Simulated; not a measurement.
A set of 12 reactions (carbene extrusion), with CCSD(T)/CBS values in kJ/mol:

```tsv
reaction	ΔE
`NCB1C=N1` → `NB1C=N1` + `[CH2]` (triplet)	299.3
`FC(F)C1(F)OC1(F)F` → `FC1(F)OC1(F)F` + `[CH]F`	376.1
`C[B]([AlH2])[GeH3]` → `[AlH2][BH][GeH3]` + `[CH2]` (triplet)	478.2
`C[SiH2]B(C)C` → `CB[SiH2]C` + `[CH2]` (triplet)	486.0
`C[S][Ge][NH2]` → `[CH2]` (triplet) + `[NH2][Ge][SH]`	420.6
`C[O][SnH]([OH])[Br]` → `[CH2]` (triplet) + `[OH][SnH]([OH])[Br]`	376.8
`[CH3][Sn]([F])([F])[C]#N` → `[CH2]` (triplet) + `N#[C][SnH]([F])[F]`	490.1
`C[SiH2]SSC` → `CSS[SiH3]` + `[CH2]` (triplet)	484.6
`CB1C=C1CF` → `CB1C=C1` + `[CH]F`	384.6
`[CH3][Al]([SH])[SH]` → `[CH2]` (triplet) + `[SH][AlH][SH]`	482.1
`C=CC(F)S` → `[CH]F` + `C=CS`	379.5
`CC#CCC` → `CC#CC` + `[CH2]` (triplet)	434.5
```

Computed with an electronic-structure code on PBE0-D4/def2-TZVP structures; ΔE is electronic, products minus reactants. CCSD(T)/CBS is the MP2 limit (def2-TZVPP, def2-QZVPP) plus CCSD(T) − MP2 in def2-TZVPP, frozen cores. Small cases extrapolate CCSD(T) itself. Functionals use def2-TZVPP. B3LYP here is the variant with VWN-RPA as its local correlation; programs differ in this. Triplets are unrestricted, without spin–orbit coupling. def2 core potentials past Kr. For Br, Ge, Sn outer-core shells are correlated without core-valence functions, which leaves a few kJ/mol of doubt a bond. Scalar relativity is left out up to krypton. Each species was taken in one conformer, which may not be the lowest.

Q: Give the mean, mean absolute and largest difference (level minus CCSD(T)/CBS, kJ/mol) for: PBE0-D4, B3LYP-D4, ωB97X-V, ωB97M-V, B2PLYP, PBE, HF/def2-TZVPP, SCS-MP2/def2-TZVPP, CCSD/def2-TZVPP, CCSD(T)/def2-TZVPP, HF/def2-QZVPP, SCS-MP2/def2-QZVPP, MP2/CBS(def2), CCSD/CBS(def2). (Estimate.)

A: The calculation gave: 
```
             level    mean  mean absolute  largest
           PBE0-D4     4.2            8.1     29.3
          B3LYP-D4    -5.8            6.4    -12.6
           ωB97X-V     8.6            8.6     13.7
           ωB97M-V     1.2            2.4      4.1
            B2PLYP    -8.3            8.6    -13.2
               PBE     2.5            4.0     15.8
     HF/def2-TZVPP  -124.6          124.6   -158.9
SCS-MP2/def2-TZVPP     1.5            1.9      4.8
   CCSD/def2-TZVPP   -20.1           20.1    -26.8
CCSD(T)/def2-TZVPP   -10.5           10.5    -14.8
     HF/def2-QZVPP  -124.8          124.8   -159.1
SCS-MP2/def2-QZVPP     8.3            8.3     10.9
     MP2/CBS(def2)    17.2           17.2     28.8
    CCSD/CBS(def2)    -9.7            9.7    -13.2
```

The largest T1 diagnostic in the set is 0.018, for `[CH]F` (customary mark 0.02).

CCSD(T)/CBS is a level of theory with its own doubt, and the functionals carry their triple-zeta basis error, so these figures describe this set and don't rank the functionals.

Wall times of runs on species here (3 to 16 atoms): PBE0-D4/def2-TZVPP single point (26 runs), 0.5 to 11 s each on 2 to 4 threads, plus one NVIDIA H100 GPU for 2 of the runs; wB97X-V/def2-TZVPP single point (26 runs), 0.96 to 16 s each on 2 to 4 threads, plus one NVIDIA H100 GPU for 2 of the runs; MP2/def2-QZVPP single point (20 runs), 2.8 to 55 s each on 2 to 4 threads, plus one NVIDIA H100 GPU for 5 of the runs; PBE0-D4/def2-TZVP vibrational analysis (18 runs), 1.9 s to 5.9 min each on 2 to 4 threads, plus one NVIDIA H100 GPU for 4 of the runs. They ran on various AMD EPYC, Arm Neoverse and Intel Xeon processors (where recorded). Some hosts and some GPUs were shared with other jobs. The program was a development build.
